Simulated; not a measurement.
All-electron atom: Ba16+ in [Kr] 4d4 (the NIST ground configuration). All-electron calculation, scalar-relativistic Kohn-Sham, MS2 meta-GGA, spin-polarised, spherical densities, finite nucleus; open shells are filled with parallel spins first (spin-orbit coupling, left out, can overturn this in heavy ions); meta-GGA in the generalised Kohn-Sham scheme; Fermi nuclear charge, rms radius 4.8378 fm. Program: a radial shooting solver on a logarithmic mesh with Libxc functionals.

Radial electron density D(r) = 4 pi r^2 rho(r):

r (bohr)  D(r) (e/bohr)  spin D(r)
0.002422          10.35  -0.000264
0.002753          12.60  -0.000321
0.003129          15.26  -0.000387
0.003528          18.16  -0.000459
0.004009          21.73  -0.000547
0.004521          25.55  -0.000640
0.005138          30.11  -0.000749
0.005793          34.83  -0.000860
0.006584          40.27  -0.000985
0.007423          45.64   -0.00110
0.008437          51.50   -0.00122
0.009589          57.25   -0.00133
0.01081           62.28   -0.00140
0.01229           66.94   -0.00143
0.01385           70.34   -0.00140
0.01575           72.64   -0.00124
0.01775           73.41  -0.000907
0.02018           72.73  -0.000228
0.02275           70.92   0.000947
0.02586           68.28    0.00322
0.02939           65.71    0.00739
0.03314           64.30     0.0144
0.03766           64.77     0.0275
0.04246           67.63     0.0488
0.04826           73.29     0.0871
0.05441           80.29      0.146
0.06185           87.99      0.244
0.06973           93.50      0.384
0.07925           95.59      0.597
0.09007           92.74      0.889
0.1016            86.16       1.23
0.1154            77.33       1.65
0.1301            70.47       2.04
0.1479            67.58       2.38
0.1668            69.86       2.51
0.1895            75.65       2.35
0.2137            80.28       1.89
0.2429            79.78       1.14
0.2761            71.41      0.369
0.3113            57.91    -0.0400
0.3538            42.27      0.230
0.3989            31.14       1.30
0.4533            25.56       3.16
0.5111            25.12       5.15
0.5809            26.09       6.81
0.655             25.13       7.37
0.7444            20.83       6.71
0.8461            14.43       5.10
0.954             8.582       3.32
1.084             4.052       1.75
1.222             1.651      0.792
1.389            0.5062      0.274
1.567            0.1327     0.0801
1.78            0.02422     0.0164
2.007          0.003702    0.00275
2.282         0.0003556   0.000288

D(r) has 4 maxima, at r = 0.0179, 0.0786, 0.226, 0.590 bohr, and minima at 0.0345, 0.148, 0.487 bohr, inside which lie 1.97, 11.10, 29.21 electrons.

The run behind this needed 0.16 s of wall time on one thread (processor not recorded).
